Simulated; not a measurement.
The numbers below are computed, except where a source is named.
All-electron atom: Sg in [Rn] 5f14 6d3 7s2 7d1 (not the ground configuration).

Code: a radial shooting solver on a logarithmic mesh with Libxc functionals. Model: scalar-relativistic Kohn-Sham, PBE, spin-unpolarised, spherical densities, finite nucleus; Fermi nuclear charge, rms radius 5.97 fm (estimated from 0.836 A^(1/3) + 0.57 fm).

Energy parts (eV):
part                       energy
total                 -1100814.14
kinetic                1394560.89
electron-nucleus      -2877324.82
Hartree                 398655.49
exchange-correlation    -16705.69

Orbitals (lengths in bohr, moments of r in powers of bohr; r(90%) holds 90 % of the orbital's charge):
orbital  occ.  eigenvalue (eV)   <1/r>  r(90%)
1s          2        -165706.9   163.2  0.0205
2s          2        -32851.06   38.56  0.0718
2p          6        -25608.73   29.09  0.0734
3s          2        -8664.585   13.93   0.174
3p          6        -6714.326   11.35   0.189
3d         10        -5386.136   10.31   0.179
4s          2        -2394.630   6.108   0.362
4p          6        -1761.798   5.115   0.403
4d         10        -1255.613   4.597   0.425
4f         14        -764.1577   4.250   0.421
5s          2        -585.1104   2.864   0.712
5p          6        -378.3858   2.389   0.821
5d         10        -199.6272   2.023   0.957
5f         14         -36.0629   1.522    1.33
6s          2         -96.8824   1.245    1.53
6p          6         -46.5249  0.9525    1.96
6d          3          -8.9672  0.5927    3.32
7s          2         -11.3315  0.4495    4.05
7d          1          -0.7219  0.1117    15.6

The highest occupied level is 7d at -0.722 eV. The electron density at the nucleus is 2.341e+07 e/bohr^3 (large components only). The density falls to 0.001 e/bohr^3 at r = 4.51 bohr. Summed over all electrons, <r^2> = 200.6 bohr^2, which gives a Langevin (diamagnetic) susceptibility term of -159 x 10^-6 cm^3/mol.

Cost: the run behind this needed 0.2 s of wall time on one thread (processor not recorded).
